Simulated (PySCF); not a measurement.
C₅H₆O₂, SMILES OCc1ccco1 (GFN2-xTB optimised geometry):

```
13

O     -1.996    -1.887     1.322
C     -1.475    -1.658     0.029
C     -0.473    -0.548     0.000
C      0.891    -0.548     0.000
C      1.288     0.812     0.000
C      0.138     1.536     0.005
O     -0.933     0.725     0.006
H     -2.383    -1.065     1.647
H     -2.289    -1.430    -0.674
H     -0.995    -2.591    -0.267
H      1.529    -1.407    -0.001
H      2.289     1.190    -0.003
H     -0.047     2.591     0.009
```

Computed with PySCF with PBE0/def2-TZVP.

Q: What are the frontier orbital energies and the dipole moment?

A: HOMO-2 -8.24 eV, HOMO-1 -8.07 eV, HOMO -6.60 eV, LUMO 0.02 eV, LUMO+1 1.29 eV; dipole moment 1.48 D.

On the same geometry PBE/def2-TZVP (PySCF) gives HOMO-2 -6.98 eV, HOMO-1 -6.38 eV, HOMO -5.56 eV, LUMO -0.93 eV, LUMO+1 0.32 eV; dipole moment 1.41 D.

Meta-Löwdin charges at PBE0/def2-TZVP: O1 -0.54, C2 -0.01, C3 0.14, C4 -0.19, C5 -0.19, C6 0.03, O7 -0.24, H8 0.34, H9 0.11, H10 0.14, H11 0.14, H12 0.14, H13 0.14.
